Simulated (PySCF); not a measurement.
Isomers of C5H18Si3, mass 162.072 u with the commonest isotopes. The calculation used PBE0/pcSseg-1 in PySCF (dipole) on a GFN2-xTB geometry, gas phase. One conformer each, none proved a minimum here; rigid rotors.

Question: Order these by rotational constant A, smallest first.
A. `[CH3:1][CH2:2][CH2:3][CH2:4][Si@H:5]([SiH3:6])[SiH2:7][CH3:8]` with C1–C2–C3–C4 180°, C2–C3–C4–Si5 -179°, C3–C4–Si5–Si6 -179°, C4–Si5–Si7–C8 168°
B. `[CH3:1][CH:2]([CH3:3])[SiH2:4][CH2:5][SiH2:6][CH2:7][SiH3:8]` with C1–C2–Si4–C5 -56°, C2–Si4–C5–Si6 -169°, Si4–C5–Si6–C7 -164°, C5–Si6–C7–Si8 -53°
C. `[CH3:1][CH2:2][C@@H:3]([SiH3:4])[C@@H:5]([SiH3:6])[SiH2:7][CH3:8]` with C1–C2–C3–Si4 61°, C2–C3–C5–Si6 -57°, C3–C5–Si7–C8 46°
D. `[CH3:1][C:2]([CH3:3])([CH3:4])[CH2:5][SiH:6]([SiH3:7])[SiH3:8]` with C2–C5–Si6–Si7 70°
E. `[CH3:1][C:2]([CH3:3])([CH2:4][SiH3:5])[CH2:6][SiH2:7][SiH3:8]` with C1–C2–C4–Si5 63°, C1–C2–C6–Si7 -179°, C2–C6–Si7–Si8 180°

Answer: C (1169 MHz), D (1279 MHz), A (1368 MHz), E (1500 MHz), B (1885 MHz).

Question: Order these by dipole moment, largest first.
A. `[CH3:1][CH2:2][CH2:3][CH2:4][Si@H:5]([SiH3:6])[SiH2:7][CH3:8]` with C1–C2–C3–C4 180°, C2–C3–C4–Si5 -179°, C3–C4–Si5–Si6 -179°, C4–Si5–Si7–C8 168°
B. `[CH3:1][CH2:2][C@@H:3]([SiH3:4])[C@@H:5]([SiH3:6])[SiH2:7][CH3:8]` with C1–C2–C3–Si4 61°, C2–C3–C5–Si6 -57°, C3–C5–Si7–C8 46°
C. `[CH3:1][SiH2:2][C@H:3]([SiH3:4])[SiH2:5][CH:6]([CH3:7])[CH3:8]` with C1–Si2–C3–Si4 -173°, Si2–C3–Si5–C6 177°, C3–Si5–C6–C7 -178°
D. `[CH3:1][CH:2]([CH3:3])[SiH2:4][CH2:5][SiH2:6][CH2:7][SiH3:8]` with C1–C2–Si4–C5 -56°, C2–Si4–C5–Si6 -169°, Si4–C5–Si6–C7 -164°, C5–Si6–C7–Si8 -53°
E. `[CH3:1][C:2]([CH3:3])([CH3:4])[CH2:5][SiH:6]([SiH3:7])[SiH3:8]` with C2–C5–Si6–Si7 70°

Answer: E (1.39 D), B (1.14 D), C (0.97 D), D (0.69 D), A (0.51 D).

Question: Order these by out-of-plane moment Σ m c² = (Ia + Ib − Ic)/2, largest first.
A. `[CH3:1][CH2:2][C:3]([SiH3:4])([CH2:5][CH3:6])[SiH2:7][SiH3:8]` with C1–C2–C3–Si4 61°, C2–C3–C5–C6 -58°, C2–C3–Si7–Si8 165°
B. `[CH3:1][CH2:2][CH2:3][CH2:4][Si@H:5]([SiH3:6])[SiH2:7][CH3:8]` with C1–C2–C3–C4 180°, C2–C3–C4–Si5 -179°, C3–C4–Si5–Si6 -179°, C4–Si5–Si7–C8 168°
C. `[CH3:1][SiH2:2][C@H:3]([SiH3:4])[SiH2:5][CH:6]([CH3:7])[CH3:8]` with C1–Si2–C3–Si4 -173°, Si2–C3–Si5–C6 177°, C3–Si5–C6–C7 -178°
D. `[CH3:1][C:2]([CH3:3])([CH3:4])[CH2:5][SiH:6]([SiH3:7])[SiH3:8]` with C2–C5–Si6–Si7 70°
E. `[CH3:1][CH:2]([CH3:3])[SiH2:4][CH2:5][SiH2:6][CH2:7][SiH3:8]` with C1–C2–Si4–C5 -56°, C2–Si4–C5–Si6 -169°, Si4–C5–Si6–C7 -164°, C5–Si6–C7–Si8 -53°
F. `[CH3:1][CH2:2][C@@H:3]([SiH3:4])[C@@H:5]([SiH3:6])[SiH2:7][CH3:8]` with C1–C2–C3–Si4 61°, C2–C3–C5–Si6 -57°, C3–C5–Si7–C8 46°
G. `[CH3:1][C:2]([CH3:3])([CH2:4][SiH3:5])[CH2:6][SiH2:7][SiH3:8]` with C1–C2–C4–Si5 63°, C1–C2–C6–Si7 -179°, C2–C6–Si7–Si8 180°

Answer: F (134.62 u·Å²), A (114.24 u·Å²), G (87.85 u·Å²), D (86.52 u·Å²), E (70.36 u·Å²), C (68.35 u·Å²), B (28.98 u·Å²).

```
                               SMILES  point group  Ia (u·Å²)  Ib (u·Å²)  Ic (u·Å²)      κ  μa (D)  μb (D)  μc (D)
         CC(C)(C)C[SiH]([SiH3])[SiH3]      near Cs     395.22     637.77     859.96  -0.41    1.37    0.01    0.22
CC[C@@H]([SiH3])[C@@H]([SiH3])[SiH2]C           C1     432.16     624.90     787.84  -0.37    0.03    1.14    0.10
            CC(C)[SiH2]C[SiH2]C[SiH3]           C1     268.16    1152.75    1280.19  -0.94    0.10    0.47    0.50
          CC(C)(C[SiH3])C[SiH2][SiH3]           C1     336.96     837.89     999.14  -0.80    0.72    0.94    0.10
            CCCC[Si@H]([SiH3])[SiH2]C           C1     369.51     955.75    1267.30  -0.73    0.50    0.11    0.03
      C[SiH2][C@H]([SiH3])[SiH2]C(C)C           C1     337.96     766.98     968.25  -0.72    0.49    0.42    0.73
          CCC([SiH3])(CC)[SiH2][SiH3]           C1     336.42     656.88     764.83  -0.74    0.91    0.83    0.10
```

Cost: 7 timed runs behind this (PBE0/pcSseg-1 NMR shielding; inputs of 26 atoms) took 68 s to 4 min of wall time each (median 2.1 min), on one thread of various Arm Neoverse and Intel Xeon processors. The hosts were shared, so the times are rough.
